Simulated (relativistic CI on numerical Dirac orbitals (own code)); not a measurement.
**Calculated levels, Os⁵⁺**

Method of calculation: Dirac-Coulomb-Breit CI, separate exchange-only KLI orbitals for each configuration, QED by a radiative potential, valence Slater integrals scaled by 0.85, P86 correlation energy added to each configuration (own radial code, finite nucleus).

Configurations in the expansion (outside the closed core [Kr] 4d10): 4f14.5s2.5p6.5d3, 4f14.5s2.5p6.5d2.6s, 4f14.5s2.5p6.5d2.5f, 4f14.5s2.5p6.5d2.6p, 4f14.5s2.5p6.5d2.5g, 4f14.5s2.5p5.5d4, 4f14.5s2.5p6.5d.6s.6p, 4f14.5s2.5p6.5d2.6d, 4f14.5s2.5p6.5d2.7s, 4f14.5s2.5p6.5d2.7p, 4f14.5s2.5p6.5d2.6f, 4f14.5s2.5p6.5d2.7d, 4f14.5s2.5p6.5d2.8s, 4f14.5s2.5p6.5d2.8p, 4f14.5s2.5p6.5d.5f.6s, 4f14.5s2.5p5.5d3.5f, 4f13.5s2.5p6.5d4, 4f14.5s.5p6.5d4, 4f14.5s2.5p5.5d3.5g, 4f14.5s2.5p6.5d.6p.6d, 4f14.5s2.5p6.5d.5f.5g, 4f13.5s2.5p6.5d3.6s, 4f14.5s2.5p5.5d3.6s, 4f14.5s.5p6.5d3.5f, 4f14.5s2.5p6.5d.6s2, 4f14.5s2.5p6.5f.6s2, 4f14.5s2.5p6.6s2.6p, 4f14.5s2.5p6.5g.6s2, 4f14.5s2.5p6.6s2.6d, 4f14.5s2.5p6.5d.5f2, 4f14.5s2.5p6.5f2.6s, 4f14.5s2.5p6.5f3, 4f14.5s2.5p6.5f2.6p, 4f14.5s2.5p6.5f2.5g, 4f14.5s2.5p6.5f2.6d, 4f14.5s2.5p6.5d.5g2, 4f14.5s2.5p6.5g2.6s, 4f14.5s2.5p6.5f.5g2, 4f14.5s2.5p6.5g2.6p, 4f14.5s2.5p6.5g3, 4f14.5s2.5p6.5g2.6d, 4f14.5s2.5p6.5d.6p2, 4f14.5s2.5p6.6s.6p2, 4f14.5s2.5p6.5f.6p2, 4f14.5s2.5p6.6p3, 4f14.5s2.5p6.5g.6p2, 4f14.5s2.5p6.6p2.6d, 4f14.5s2.5p6.5d.6s.6d, 4f14.5s2.5p6.5f.6s.6d, 4f14.5s2.5p6.6s.6p.6d, 4f14.5s2.5p6.5g.6s.6d, 4f14.5s2.5p6.6s.6d2, 4f14.5s2.5p6.5d.5f.6p, 4f14.5s2.5p6.5f.6s.6p, 4f14.5s2.5p6.5f.5g.6p, 4f14.5s2.5p6.5f.6p.6d, 4f14.5s2.5p6.5d.5g.6s, 4f14.5s2.5p6.5f.5g.6s, 4f14.5s2.5p6.5g.6s.6p, 4f14.5s2.5p6.5d.6d2, 4f14.5s2.5p6.5f.6d2, 4f14.5s2.5p6.6p.6d2, 4f14.5s2.5p6.5g.6d2, 4f14.5s2.5p6.6d3. Double excitations out of closed p, d and f shells are left out; levels of such configurations are missing from the list, as are those of other unlisted configurations, and high levels can miss mixing partners. These lack a partner that the ground configuration has and come out too high: 4f14.5s2.5p6.5d2.7s, 4f14.5s2.5p6.5d2.7p, 4f14.5s2.5p6.5d2.6f, 4f14.5s2.5p6.5d2.7d, 4f14.5s2.5p6.5d2.8s.

The lowest level is 4f14.5s2.5p6.5d3 4F_3/2, with 83 % of that term; Hund's rules for 4f14.5s2.5p6.5d3 give 4F with J = 3/2, in agreement.

```
No.        Configuration  Term     J   E (eV)   %        Next component (%)  Lifetime (s)
  1     4f14.5s2.5p6.5d3    4F   3/2   0.0000  83                     14 2D              
  2     4f14.5s2.5p6.5d3    4F   5/2   0.7262  94                      5 2D      1.33e-01
  3     4f14.5s2.5p6.5d3    4F   7/2   1.3188  85                     12 2G      2.58e-01
  4     4f14.5s2.5p6.5d3    4F   9/2   1.7111  58                     31 2G      1.67e+00
  5     4f14.5s2.5p6.5d3    4P   3/2   1.7748  47                     34 2P      7.75e-02
  6     4f14.5s2.5p6.5d3    4P   1/2   2.0499  70                     29 2P      3.36e-01
  7     4f14.5s2.5p6.5d3    2G   7/2   2.7024  82                     14 4F      3.29e-02
  8     4f14.5s2.5p6.5d3    2H   9/2   2.8246  57                     32 4F      5.06e-02
  9     4f14.5s2.5p6.5d3    4P   5/2   2.9754  90                      8 2D      9.12e-02
 10     4f14.5s2.5p6.5d3    2D   3/2   3.3418  45                     41 4P      1.60e-02
 11     4f14.5s2.5p6.5d3    2P   1/2   3.4905  69                     29 4P      3.55e-02
 12     4f14.5s2.5p6.5d3    2H  11/2   3.7983  99  1 4f14.5s2.5p5.5d3.5f 2H      1.05e-01
 13     4f14.5s2.5p6.5d3    2D   5/2   4.1140  90                      5 4P      2.91e-02
 14     4f14.5s2.5p6.5d3    2G   9/2   4.3525  57                     32 2H      2.06e-02
 15     4f14.5s2.5p6.5d3    2F   5/2   4.7965  86                     11 2D      5.18e-02
 16     4f14.5s2.5p6.5d3    2P   3/2   4.8262  56                     31 2D      1.61e-02
 17     4f14.5s2.5p6.5d3    2F   7/2   4.8793  94                      4 2G      4.74e-02
 18     4f14.5s2.5p6.5d3    2D   3/2   7.2942  98                      1 4P      1.04e-02
 19     4f14.5s2.5p6.5d3    2D   5/2   7.4135  85                     11 2F      6.91e-03
 20           5d2(3F).6s    4F   3/2  13.3323  91                      8 2D      1.73e-04
 21           5d2(3F).6s    4F   5/2  13.6827  78                     12 2F      1.49e-04
 22           5d2(3F).6s    4F   7/2  14.5624  94                      5 2F      1.48e-04
 23           5d2(3F).6s    2F   5/2  15.2298  58                     21 4F      1.07e-04
 24           5d2(3P).6s    4P   1/2  15.3342  90                      7 2S      1.09e-04
 25           5d2(3F).6s    4F   9/2  15.3483  90                      9 2G      1.40e-04
 26           5d2(3P).6s    4P   3/2  15.8135  85                     12 2D      1.11e-04
 27           5d2(3P).6s    4P   5/2  15.8690  53                     24 2F      1.05e-04
 28           5d2(3F).6s    2F   7/2  16.3556  65                     32 2G      9.63e-05
 29           5d2(1D).6s    2D   3/2  16.3781  59                     22 2P      1.11e-04
 30           5d2(3P).6s    2P   1/2  17.0713  90                      5 4P      9.45e-05
 31           5d2(1G).6s    2G   9/2  17.2684  90                      9 4F      1.07e-04
 32           5d2(1D).6s    2D   5/2  17.3465  55                     39 4P      1.05e-04
 33           5d2(1G).6s    2G   7/2  17.4998  67                     29 2F      1.00e-04
 34           5d2(3P).6s    2P   3/2  18.1535  76                     20 2D      9.35e-05
 35           5d2(1S).6s    2S   1/2  20.3389  90                      5 2P      8.94e-05
 36           5d2(3F).6p   4G°   5/2  22.1140  62                    31 2F°      4.59e-10
 37           5d2(3F).6p   4F°   3/2  22.7244  49                    35 2D°      1.29e-10
 38           5d2(3F).6p   4G°   7/2  23.5198  71                    12 2F°      3.04e-10
 39           5d2(3F).6p   4F°   5/2  23.6797  43                    24 2D°      1.50e-10
 40           5d2(3P).6p   4D°   1/2  24.0658  56                    20 2P°      1.18e-10
 41           5d2(3F).6p   4G°   9/2  24.5257  36                    31 2G°      2.00e-10
 42           5d2(3P).6p   4D°   3/2  24.5551  32                    26 2D°      1.39e-10
 43  4f14.5s2.5p6.5d2.6p   2D°   5/2  24.6254  24                    21 4G°      1.92e-10
 44           5d2(3P).6p   2S°   1/2  24.6821  40                    30 4P°      1.38e-10
 45           5d2(3F).6p   4D°   7/2  24.6911  35                    30 4F°      1.24e-10
 46           5d2(3F).6p   2D°   3/2  24.9339  36                    34 4F°      1.19e-10
 47           5d2(3P).6p   4D°   3/2  25.1032  43                    25 4S°      1.09e-10
 48           5d2(3F).6p   4D°   5/2  25.1361  35                    32 2F°      8.70e-11
 49           5d2(3F).6p   2G°   7/2  25.2614  33                    22 2F°      9.65e-11
 50           5d2(3F).6p   4D°   1/2  25.4336  82                    16 2P°      1.41e-10
 51           5d2(3F).6p   4G°   9/2  25.8978  59                    23 2G°      2.24e-10
 52           5d2(1G).6p   2G°   7/2  25.9700  53                    29 4F°      1.25e-10
 53           5d2(3F).6p   2F°   5/2  26.1768  36                    22 2D°      1.72e-10
 54           5d2(3P).6p   4S°   3/2  26.2858  37                    24 2P°      1.09e-10
 55           5d2(1D).6p   2F°   7/2  26.3502  45                    30 2G°      1.17e-10
 56           5d2(3F).6p   4F°   9/2  26.3897  41                    34 2H°      1.21e-10
 57           5d2(1D).6p   2F°   5/2  26.4656  58                    31 4D°      8.34e-11
 58           5d2(3F).6p   4D°   3/2  26.5046  69                    26 2D°      1.43e-10
 59           5d2(3F).6p   4D°   7/2  26.7576  42                    26 2F°      9.26e-11
 60           5d2(3F).6p   4G°  11/2  26.8205  90                     9 2H°      2.98e-10
 61           5d2(3P).6p   4P°   3/2  27.0424  60                    13 4S°      1.27e-10
 62           5d2(3P).6p   4P°   1/2  27.0799  40                    33 2P°      1.15e-10
 63           5d2(3F).6p   2D°   5/2  27.3452  49                    39 4D°      1.29e-10
 64           5d2(3F).6p   2G°   9/2  27.4105  75                    21 4F°      7.05e-11
 65           5d2(3P).6p   4P°   5/2  27.6285  39                    27 4D°      1.60e-10
 66           5d2(3P).6p   4D°   7/2  27.6484  49                    42 2F°      1.19e-10
 67           5d2(3P).6p   2P°   3/2  27.7287  50                    34 2D°      9.20e-11
 68           5d2(3P).6p   2D°   3/2  27.9840  68                     8 4P°      9.93e-11
 69           5d2(1D).6p   2P°   1/2  27.9903  53                    21 4P°      1.09e-10
 70           5d2(1D).6p   2D°   5/2  28.1146  70                    11 4P°      9.99e-11
```

Energies count from the lowest computed level; ° marks odd parity; lifetimes are radiative, by E1, M1, E2 decay to levels of this space only. Percentages are summed over parent terms; the parents shown are those of the largest component, closed shells are left out there.

The mean weight of the leading LS term, summed over parents, in these 70 levels is 63 %, and that of the leading jj configuration (from the same eigenvectors) 74 %, so jj coupling describes them better and the LS labels are nominal.

At this charge configurations can still be misplaced by up to about 7 % of their energy. Levels and lines within the n = 5 or 6 shells can be off by up to 10 % or somewhat more, and those that change n by about 2 %, since core polarisation is missing. 35 of the 69 excited levels that our extract of the measured tables holds in this range could be paired (the sources list more); they are missed by 5084 cm⁻¹ on average and 9592 at most, and levels without a partner can miss by more. Some levels of the ground configuration have no partner and can miss by 10 % or more.

LS names give the leading component of a level, which can be under half, so a name can repeat, a term be missing and a line seem to break the LS rules.

Run time: the run behind this took 7.2 s (wall time) on one thread of AMD EPYC 9R45 (Zen 5). The host was shared with other jobs, which can slow a run.
